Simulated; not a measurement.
Saddle point of CH5ClO2Si, singlet (CH₅ClO₂Si ([CH3][O][SiH]([OH])[Cl]) → CH₃ClOSi ([Cl][SiH]1[CH2][O]1) + H₂O; bonds formed: Si1–C4, O2–H5; bonds broken: Si1–O2, C4–H5), PBE0-D4/def2-TZVP structure:

```json
{"atom": "Si1", "x (Å)": "-0.3080", "y (Å)": "0.7559", "z (Å)": "0.2318"}
{"atom": "O2", "x (Å)": "1.3969", "y (Å)": "0.1397", "z (Å)": "0.6158"}
{"atom": "O3", "x (Å)": "-1.0920", "y (Å)": "0.1851", "z (Å)": "-1.0700"}
{"atom": "C4", "x (Å)": "-0.6887", "y (Å)": "-1.0710", "z (Å)": "-0.3588"}
{"atom": "H5", "x (Å)": "0.9312", "y (Å)": "-0.7587", "z (Å)": "0.3305"}
{"atom": "H6", "x (Å)": "-0.9770", "y (Å)": "0.9387", "z (Å)": "1.5254"}
{"atom": "Cl7", "x (Å)": "0.3574", "y (Å)": "2.6618", "z (Å)": "-0.2937"}
{"atom": "H8", "x (Å)": "2.1156", "y (Å)": "0.4552", "z (Å)": "0.0496"}
{"atom": "H9", "x (Å)": "-1.5622", "y (Å)": "-1.5862", "z (Å)": "0.0414"}
{"atom": "H10", "x (Å)": "-0.1732", "y (Å)": "-1.7204", "z (Å)": "-1.0721"}
```

Energies are electronic, without zero-point energy. Barriers and step energies count from the start structure reached by relaxing down the imaginary mode; all methods use the PBE0-D4 structures, on which another method's saddle can fall below an end. Basis: def2-TZVPP, with def2-QZVPP for the basis limit; cores frozen in the correlated methods. B3LYP uses VWN-RPA correlation. Extrapolation: Hartree–Fock as exp(−7.88 √X), correlation as X^−2.97.

```csv
method,barrier (eV),step energy (eV)
SPW92,2.920,2.698
PBE-D4,3.107,2.612
BLYP-D4,3.379,2.773
r2SCAN-D4,3.348,2.851
B97M-V,3.476,2.867
PBE0-D4,3.351,2.813
B3LYP-D4,3.558,2.931
r2SCAN0-D4,3.503,2.970
BHLYP-D4,?,3.163
CAM-B3LYP-D4,3.621,3.024
wB97X-V,?,2.911
wB97M-V,?,2.857
B2PLYP,3.577,2.956
PBE-QIDH,3.505,2.953
RPA on PBE,3.495,2.861
HF,4.368,3.432
MP2,3.482,2.926
CCSD,3.678,3.011
CCSD(T),3.536,2.927
```

(1) Fill in the withheld barriers. (An estimate is asked for; the value comes from the calculation.)

The T1 diagnostic stays at or below 0.013.

Answers

(1) By the calculation: BHLYP-D4 3.848; wB97X-V 3.519; wB97M-V 3.442 eV. Each is the energy of the saddle less that of the start structure, by the same method.

For comparison, the barrier by CCSD(T) at an estimated basis limit (MP2 extrapolated from triple and quadruple zeta, plus CCSD(T) − MP2 in triple zeta) is 3.526 eV.

Labels in which every atom is bracketed show which atoms are joined, not bond orders.

For scale, one of the runs: CCSD(T)/def2-TZVPP, 247 basis functions, launched by `dft run in.yaml --threads 4 --pin off --events-out ev --progress --plain --max-ram 9574MiB`. The run took 2.6 min on 4 CPU threads of an Arm Neoverse V1 (shared host), with 5.1 GiB of host memory at its peak.
